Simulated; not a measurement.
Harmonic frequencies (cm⁻¹) at PBE0-D4/def2-TZVP from the program: 80, 121, 157, 163, 214, 313, 406, 515, 517, 631, 635, 769, 894, 934, 935, 1012, 1025, 1111, 1171, 1226, 1263, 1469, 1487, 1503, 2250, 2265, 2266, 3067, 3148, 3177.

Each molecule was computed in one conformer, which needn't be the lowest.

**Question.** Which molecule is it?
A. `C[SiH](F)OCF`
B. `C[Si](F)(F)CO`
C. `OC[SiH](F)CF`
D. `COC(F)(F)[SiH3]`

**Answer.** D.

Wall times of runs on species here: PBE0-D4/def2-TZVP vibrational analysis (4 runs), 2.4 to 4.3 min each. They ran on 4 threads of Arm Neoverse V2 or Intel Xeon Platinum 8488C (where recorded). Some shared hosts; development build.
